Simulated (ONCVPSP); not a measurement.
## Configuration tests for Pa (Z = 91) (ONCV)

protactinium (Pa), optimised norm-conserving Vanderbilt (ONCV), made with ONCVPSP 4.0.1 (PBE, scalar-relativistic). Core [Xe] 4f14, reference 5d10 5f2 6s2 6p6 6d1 7s1.75 7p0.25. Waves: 6s+7s: rc 2.20 bohr, ncon 4, nbas 7, qcut 4.8 1/bohr, 2 projectors; 6p+7p: rc 3.10 bohr, ncon 4, nbas 7, qcut 5.7 1/bohr, 2 projectors; 5d+6d: rc 1.40 bohr, ncon 5, nbas 10, qcut 10.2 1/bohr, 2 projectors; 5f: rc 1.20 bohr, ncon 4, nbas 8, qcut 9.4 1/bohr, 1 projector. Local part: polynomial inside 0.90 bohr (lpopt 5, dvloc0 1 Ha). Core correction: Teter function fitted to the true core (icmod 2), fcfact 0.6.

Energies are relative to the spin-unpolarised reference configuration 5d10 5f2 6s2 6p6 6d1 7s1.75 7p0.25; without spin polarisation the order of configurations can differ from experiment.

```tsv
valence configuration	charge	ΔE all-electron (eV)	error AE − PS (meV)
5d10 5f2 6s2 6p6 6d1 7s1 7p0	+1	5.834	-3.2
5d10 5f2 6s2 6p6 6d1 7s0 7p1	+1	9.705	-4.7
```

What are ΔE and the potential's error for 5d10 5f2 6s2 6p6 6d1 7s0 7p0?

ΔE = 17.659 eV all-electron; the error (AE − PS) is -8.4 meV.

What are ΔE and the potential's error for 5d10 5f2 6s2 6p6 6d1 7s2 7p0?

ΔE = -0.754 eV all-electron; the error (AE − PS) is +0.4 meV.

Levels in the configuration 5d10 5f2 6s2 6p6 6d1 7s2 7p0:

```tsv
level	all-electron (eV)	pseudo (eV)
5d	-93.109	-93.107
5f	-2.349	-2.347
6s	-45.674	-45.674
6p	-22.399	-22.400
6d	-2.366	-2.365
7s	-4.162	-4.162
```

Note: ghosts flagged at negative energy: s at -518.5 eV, p at -242.7 eV; GHOST(+) flagged for s at 84.4 eV. A true bound ghost makes a file unfit for plane-wave use.

Time and hardware: the ONCVPSP run behind this took 14 s (wall time) on one thread (processor not recorded).
